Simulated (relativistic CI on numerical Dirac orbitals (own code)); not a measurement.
Radial parameters of Ac38+

These numbers are calculated, not measured: Dirac-Coulomb-Breit CI, orbitals from a KLI potential per configuration, model QED (radiative potential, 1s self-energy scaled to tabulated hydrogen-like ionisation energies), unscaled Slater integrals (own radial code, finite nucleus).

Slater integrals F^k, G^k are unscaled and averaged over j, outside the closed core [Ar] 3d10 4p6 4d10; ζ comes from projecting the Hamiltonian with its Breit term on Σ l·s of the shell.

- 4s2.4f5: F^2(4f,4f) = 323260, F^4(4f,4f) = 211340, F^6(4f,4f) = 154760, ζ(4f) = 25947 cm⁻¹; <r>(4f) = 0.3266, <r^2>(4f) = 0.1217 (bohr units).
- 4s2.4f4.5s: F^2(4f,4f) = 325780, F^4(4f,4f) = 213080, F^6(4f,4f) = 156070, ζ(4f) = 26413, G^3(4f,5s) = 42590 cm⁻¹; <r>(4f) = 0.3245, <r^2>(4f) = 0.1201, <r>(5s) = 0.5869, <r^2>(5s) = 0.3844 (bohr units).
- 4s2.4f4.5p: F^2(4f,4f) = 325940, F^4(4f,4f) = 213210, F^6(4f,4f) = 156160, ζ(4f) = 26460, F^2(4f,5p) = 131390, G^2(4f,5p) = 37609, G^4(4f,5p) = 36417, ζ(5p) = 423860 cm⁻¹; <r>(4f) = 0.3244, <r^2>(4f) = 0.12, <r>(5p) = 0.6204, <r^2>(5p) = 0.4313 (bohr units).

Averages of the first 8 configurations, taken without configuration mixing, which lowers the lowest level and can move excited configurations by several eV; other configurations of the list can lie among them:

```tsv
Configuration	Parity	States	Average energy above the lowest level (eV)
4s2.4f5	odd	2002	42.2
4s2.4f4.5s	even	2002	335.2
4s2.4f4.5p	odd	6006	455.4
4s2.4f3.5s2	odd	364	642.6
4s2.4f3.5s.5p	even	4368	759.0
4s.4f6	even	6006	1008.8
4s2.4f3.5p2	odd	5460	882.9
4s2.4f4.6s	even	2002	845.8
```

The run behind this needed 1.8 s of wall time on one thread (processor not recorded).
